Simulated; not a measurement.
Reaction (redistribution): `BBBr` + `Cl[SiH2]B1CN1` → `BB1CN1` + `Cl[SiH2]BBr`

Computed with an electronic-structure code on PBE0-D4/def2-TZVP structures; ΔE is electronic, products minus reactants. CCSD(T)/CBS is the MP2 limit (def2-TZVPP, def2-QZVPP) plus CCSD(T) − MP2 in def2-TZVPP, frozen cores. Functionals use def2-TZVPP. For Br outer-core shells are correlated without core-valence functions, which leaves a few kJ/mol of doubt a bond. Scalar relativity is left out up to krypton. One conformer a species, not always the lowest.

(1) Is it downhill or uphill in electronic energy at CCSD(T)/CBS, and by how much? (An estimate is asked.)

(2) What do these levels give: PBE, revPBE, LC-ωPBE, HF/def2-SVP, HF/def2-TZVPP, MP2/def2-QZVPP? (An estimate is asked.)

(3) What do rigid-rotor, harmonic-oscillator terms from PBE0-D4/def2-TZVP frequencies (298.15 K, 1 bar) make of the CCSD(T)/CBS value? (Best estimate.)

Largest T1 diagnostic among the species: 0.015.

Results:

(1) The program gave: Uphill: ΔE = +0.08 eV.

(2) The program gave: PBE 0.03, revPBE 0.03, LC-ωPBE 0.09, HF/def2-SVP 0.12, HF/def2-TZVPP 0.11, MP2/def2-QZVPP 0.09 eV.

(3) Computed: ΔZPE = -0.01 eV, ΔH = +0.07 eV, ΔS = -2 J/(mol·K), ΔG = +0.08 eV. Modes under 50 cm⁻¹ make the entropy rough.

Leaving LDA and LC-ωPBE aside and taking each functional with its dispersion term where it has one, the values, not all of them listed here, spread over 0.05 eV, from PBE-D4 to BHLYP-D4. From BLYP to BHLYP (50 % exact exchange), in def2-TZVPP and without D4, ΔE moves by +0.04 eV.

Wall-clock times of runs on species here (6 to 10 atoms): PBE-D4/def2-TZVPP single point (4 runs), 1.8 to 2.5 s each; PBE0-D4/def2-TZVPP single point (4 runs), 1.9 to 3.1 s each; MP2/def2-QZVPP single point (4 runs), 11 to 20 s each; PBE0-D4/def2-TZVP vibrational analysis (4 runs), 55 s to 2.3 min each. They ran on 2 to 4 threads of Arm Neoverse V1 or Intel Xeon Platinum 8581C (where recorded). Some hosts were shared, and the program was a development build.
